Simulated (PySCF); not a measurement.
Method: delta-SCF UKS SCAN, pcX-2 on the ionised atom, pcseg-1 elsewhere, spin-free X2C (PySCF 2.14.0). Geometries: PBE0-D3(BJ)/def2-SVP; isolated species, one conformer each. Values against the vacuum level.

(1) Rank by computed C 1s binding energy, lowest first.
A. C1 in `[CH3:1][O+:2]([CH3:3])[BH2-:4][NH:5][CH:6]=[O:7]`
B. Carbon in `OB1OCCO1`
C. Carbon in `CB(C)[NH3+]`
D. C2 in `[F:1][C:2]([F:3])([F:4])[C:5]([F:6])([F:7])[Cl:8]`

(2) Rank by computed O 1s binding energy, lowest first.
A. O3 in `[OH:1][B:2]1[O:3][CH2:4][CH2:5][O:6]1`
B. Oxygen in `B[SiH2]O`
C. O2 in `[CH3:1][O+:2]([CH3:3])[BH2-:4][NH:5][CH:6]=[O:7]`

(3) Order these sites by rising N 1s binding energy.
A. Nitrogen in `[O+](C)(C)[BH2-]NC=O`
B. Nitrogen in `[NH2][Na]`
C. Nitrogen in `CB([NH3+])C`

Answers

(1) B (292.66 eV), A (293.09 eV), C (295.15 eV), D (299.51 eV).

From the lowest up, the atoms are bonded to: O, C and 2 H (292.66); O and 3 H (293.09); 3 H and B in a species of charge +1 (295.15); 3 F and C (299.51).

(2) B (538.52 eV), A (538.78 eV), C (540.41 eV).

From the lowest up, the atoms are bonded to: H and Si (538.52); C and B (538.78); 2 C and B (540.41).

(3) B (400.77 eV), A (404.76 eV), C (414.19 eV).

From the lowest up, the atoms are bonded to: 2 H and Na (400.77); C, H and B (404.76); 3 H and B in a species of charge +1 (414.19).

Cost: 6 timed runs behind this (inputs of 4 to 17 atoms) took 2.1 to 66 s of wall time each (median 21 s), on one thread of various AMD EPYC, Arm Neoverse and Intel Xeon processors (where recorded). Some hosts were shared with other jobs, which can slow a run.
